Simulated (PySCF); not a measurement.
Work out the structure from these simulated measurements.

Formula: C2H14Si3Sn.

- Dipole: 0.94 D [CAM-B3LYP/def2-SVPD]
- Polarisability: 166.4 au [CAM-B3LYP/def2-SVPD]
- 1H NMR: chemical shifts (computed TMS as zero) by class: 3.57 (9 H), 1.34 (3 H), 1.15 (2 H) ppm [GIAO B3LYP/pcSseg-1 (def2-TZVP on Sn)]
- Rotational structure: rotational constants A, B, C: 0.973, 0.857, 0.768 GHz [PBE0-D3(BJ)/def2-SVP]
- 13C NMR: chemical shifts (computed TMS as zero) by class: 16.4 (1 C), 10.7 (1 C) ppm [GIAO B3LYP/pcSseg-1 (def2-TZVP on Sn)]
- UV, first state: lowest singlet excitation: 6.15 eV (202 nm, f = 0.035) [TDDFT CAM-B3LYP/def2-SVPD]
- Triplet: lowest triplet excitation (Tamm–Dancoff): 5.45 eV [TDA CAM-B3LYP/def2-SVPD]
- NMR, other nuclei: isotropic shieldings of nuclei other than C and H, by class: 442 (3 Si) ppm [GIAO B3LYP/pcSseg-1 (def2-TZVP on Sn)]

Gas-phase values; electronic properties from PySCF, density fitting. Levels stand in brackets. Isolated species at its PBE0-D3(BJ)/def2-SVP geometry, gas phase. Atoms past krypton carry effective core potentials; spin–orbit coupling is left out. Each NMR value is the plain mean over a class of atoms that symmetry, rotation or inversion makes alike.

Q: What is the compound? Reason from the data.

A: 2 carbons fall into 2 classes; from least to most shielded: carbon bonded to C and 3 H (16.4 ppm), carbon bonded to C, Sn and 2 H (10.7 ppm). Hydrogen classes from least to most shielded: 9 H on 3 like atoms (silicon bonded to Sn and 3 H) (3.57 ppm), 3 H on a carbon bonded to C and 3 H (1.34 ppm), 2 H on a carbon bonded to C, Sn and 2 H (1.15 ppm). The other shieldings belong to: 442 ppm, silicon bonded to Sn and 3 H. By its constants the optimised geometry is an asymmetric top. Structure: SnEt(SiH3)3, `C[CH2][Sn]([SiH3])([SiH3])[SiH3]`. The assignments are read from this structure; whether some other isomer fits the data as well wasn't checked. NMR values of atoms bound to Sn lack the spin–orbit term that these neighbours bring.

Wall-clock times with 20 atoms in the input: B3LYP/pcSseg-1 Sn:def2-TZVP NMR shielding, 71 s; TDDFT CAM-B3LYP/def2-SVPD, 2.3 min; PBE0-D3(BJ)/def2-SVP geometry optimisation, 3.7 min. They ran on one thread of Intel Xeon at 2.7 GHz. The times give a sense of scale, and aren't a controlled comparison. The hosts were shared, so the times are rough.
